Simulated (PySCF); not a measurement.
C₂H₆F₂OSi, SMILES OC[Si@H](F)CF. Atoms are numbered in the order given.

```xyz
12

O     -2.5050     0.2846     0.5603
C     -1.3248    -0.5139     0.4672
Si     0.1324     0.4328    -0.2686
F     -0.0898     0.6929    -1.8673
C      1.7385    -0.5565    -0.0641
F      1.8724    -0.7817     1.3152
H     -2.3264     1.0038     1.1848
H     -1.0310    -0.9569     1.4417
H     -1.5750    -1.3651    -0.1888
H      0.2534     1.7572     0.3935
H      1.7054    -1.5335    -0.5784
H      2.6339    -0.0201    -0.4239
```

Coordinates come from a TPSSh-D3(BJ)/def2-SVP optimisation. The structure was generated by enumeration; whether it is a known compound was not checked. One conformer was computed; it need not be the lowest.

These are PySCF with CAM-B3LYP/def2-TZVP values and carry that method's errors.

ESP charges are fitted to the potential on shells at 1.4 to 2.0 van der Waals radii. Atomic charges (e):

```csv
atom,IAO,meta-Löwdin,ESP fit
O1,-0.55,-0.53,-0.59
C2,-0.35,-0.25,0.04
Si3,1.26,1.09,0.56
F4,-0.54,-0.51,-0.30
C5,-0.27,-0.17,-0.25
F6,-0.34,-0.33,-0.20
H7,0.35,0.34,0.39
H8,0.14,0.11,0.04
H9,0.16,0.13,0.10
H10,-0.16,-0.13,-0.10
H11,0.15,0.12,0.14
H12,0.16,0.13,0.16
```

Computed Mayer and Wiberg (Löwdin basis) orders of the bonds:
```csv
bond,Mayer,Wiberg
O1–C2,0.97,1.58
C2–Si3,0.99,1.12
Si3–F4,1.07,1.66
Si3–C5,0.93,1.09
C5–F6,0.93,1.60
O1–H7,0.90,1.02
C2–H8,0.93,0.88
C2–H9,0.94,0.88
Si3–H10,0.96,0.90
C5–H11,0.95,0.90
C5–H12,0.95,0.90
```
